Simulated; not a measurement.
Species: Cm+. Configuration: [Rn] 5f7 6d2 (not the ground configuration).

All-electron calculation, scalar-relativistic Kohn-Sham, SCAN, spin-polarised, spherical densities, finite nucleus; open shells are filled with parallel spins first (spin-orbit coupling, left out, can overturn this in heavy ions); meta-GGA in the generalised Kohn-Sham scheme; Fermi nuclear charge, rms radius 5.8153 fm. Program: a radial shooting solver on a logarithmic mesh with Libxc functionals.

Energy parts (eV):
part                       energy
total                  -849101.29
kinetic                1016122.63
electron-nucleus      -2164665.86
Hartree                 313361.27
exchange-correlation    -13919.34

Orbitals (lengths in bohr, moments of r in powers of bohr; r(90%) holds 90 % of the orbital's charge):
| orbital | occ. | eigenvalue (eV) | <r^4> | r(90%) |
|---|---|---|---|---|
| 1s up | 1 | -128842.3 | 1.558e-07 | 0.0238 |
| 1s down | 1 | -128842.3 | 1.558e-07 | 0.0238 |
| 2s up | 1 | -24536.75 | 0.00002085 | 0.0841 |
| 2s down | 1 | -24536.68 | 0.00002085 | 0.0841 |
| 2p up | 3 | -20074.73 | 0.00001986 | 0.0829 |
| 2p down | 3 | -20074.66 | 0.00001986 | 0.0829 |
| 3s up | 1 | -6303.487 | 0.0007326 | 0.204 |
| 3s down | 1 | -6302.744 | 0.0007324 | 0.204 |
| 3p up | 3 | -5072.830 | 0.0009045 | 0.215 |
| 3p down | 3 | -5071.975 | 0.0009043 | 0.215 |
| 3d up | 5 | -4069.116 | 0.0007047 | 0.203 |
| 3d down | 5 | -4068.340 | 0.0007045 | 0.203 |
| 4s up | 1 | -1661.041 | 0.01445 | 0.427 |
| 4s down | 1 | -1660.401 | 0.01446 | 0.427 |
| 4p up | 3 | -1258.333 | 0.02048 | 0.466 |
| 4p down | 3 | -1257.760 | 0.02047 | 0.466 |
| 4d up | 5 | -874.7725 | 0.02550 | 0.495 |
| 4d down | 5 | -874.0684 | 0.02545 | 0.494 |
| 4f up | 7 | -478.6822 | 0.02751 | 0.505 |
| 4f down | 7 | -477.5769 | 0.02738 | 0.504 |
| 5s up | 1 | -383.8044 | 0.2483 | 0.866 |
| 5s down | 1 | -380.9668 | 0.2471 | 0.864 |
| 5p up | 3 | -257.3836 | 0.4093 | 0.982 |
| 5p down | 3 | -253.7647 | 0.4095 | 0.982 |
| 5d up | 5 | -129.0597 | 0.8024 | 1.16 |
| 5d down | 5 | -124.6421 | 0.8144 | 1.17 |
| 5f up | 7 | -13.1963 | 7.511 | 1.96 |
| 6s up | 1 | -61.6594 | 6.042 | 1.92 |
| 6s down | 1 | -59.3059 | 6.323 | 1.95 |
| 6p up | 3 | -32.1495 | 15.86 | 2.46 |
| 6p down | 3 | -29.5692 | 15.81 | 2.45 |
| 6d up | 2 | -7.8066 | 146.2 | 4.29 |

The highest occupied level is 6d up at -7.807 eV. The spin density at the nucleus is -30.87 e/bohr^3 (1s 0.07, 2s -5.56, 3s -26.89, 4s 26.01, 5s -75.86, 6s 51.37). Spin moment in Bohr magnetons: 9. Summed over all electrons, <r^2> = 70.27 bohr^2, which gives a Langevin (diamagnetic) susceptibility term of -55.7 x 10^-6 cm^3/mol. The electron density at the nucleus is 9.646e+06 e/bohr^3 (large components only). The density falls to 0.001 e/bohr^3 at r = 4.33 bohr.

Empty levels of this run are not shown, since the potential may be unsettled where no density lies.

The calculation behind this took 0.51 s (wall time) on one thread (processor not recorded).
